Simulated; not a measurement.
Results of a calculation; reference values are marked as such.
Problem. The francium ion Fr31+, configuration [Kr] 4d10 4f10. Level of theory: Dirac Kohn-Sham, LB94 model potential, spin-unpolarised, spherical densities, finite nucleus; open shells fill j = l - 1/2 first; Fermi nuclear charge, rms radius 5.6951 fm (a radial shooting solver on a logarithmic mesh with Libxc functionals). Some entries of the table are withheld. Estimate them.

orbital  occ.  eigenvalue (eV)  <r^2> (bohr^2)  <1/r> (bohr^-1)
1s1/2       2        -102452.0       0.0003050            111.4
2s1/2       2        -19580.40        0.004528            27.86
2p1/2       2        -18912.92             (1)            27.87
2p3/2       4        -15980.53             (2)            21.41
3s1/2       2        -5590.742         0.02917            10.20
3p1/2       2        -5282.446         0.02630            10.13
3p3/2       4        -4614.564         0.03240            8.437
3d3/2       4        -4108.835         0.02447            8.341
3d5/2       6        -3969.157         0.02611            7.980
4s1/2       2        -2060.545          0.1328            4.450
4p1/2       2        -1923.120          0.1323            4.361
4p3/2       4        -1744.736          0.1578            3.776
4d3/2       4        -1520.427          0.1554            3.625
4d5/2       6        -1485.818          0.1631            3.501
4f5/2       6        -1196.628          0.1483            3.282
4f7/2       4        -1187.284          0.1516            3.237

Solution. 
(1) 2p1/2 <r^2> (bohr^2): 0.003148
(2) 2p3/2 <r^2> (bohr^2): 0.004318

Timing: the run behind this took 0.21 s of wall time on one thread (processor not recorded).
